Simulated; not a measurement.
Th X, configuration [Hg] 6p1. Method: scalar-relativistic Kohn-Sham, MS2 meta-GGA, spin-polarised, spherical densities, finite nucleus; open shells are filled with parallel spins first (spin-orbit coupling, left out, can overturn this in heavy ions); meta-GGA in the generalised Kohn-Sham scheme; Fermi nuclear charge, rms radius 5.7848 fm; computed with a radial shooting solver on a logarithmic mesh with Libxc functionals.

Normalised radial functions P(r) = r R(r), r in bohr:

r          6p down
0.0006419   0.0011
0.0008561   0.0018
0.001142    0.0029
0.001535    0.0046
0.002048    0.0073
0.002731    0.0116
0.003642    0.0181
0.004858    0.0281
0.006479    0.0430
0.008711    0.0651
0.01162     0.0940
0.0155      0.1294
0.02067     0.1655
0.02757     0.1889
0.03677     0.1767
0.04904     0.1037
0.06593    -0.0412
0.08794    -0.2005
0.1173     -0.2601
0.1564     -0.1083
0.2086      0.2002
0.2783      0.3711
0.3741      0.1197
0.499      -0.3717
0.6656     -0.5367
0.8877     -0.0645
1.184       0.6637
1.579       0.9680
2.123       0.6629
2.832       0.2360
3.777       0.0389
5.037       0.0024

6p down (empty): eigenvalue -117.91 eV, 4 radial nodes at r = 0.0612, 0.174, 0.402, 0.911 bohr, <r> = 1.63 bohr, 90 % of the charge inside 2.27 bohr.

Cost: the calculation behind this took 0.23 s of wall time on one thread (processor not recorded).
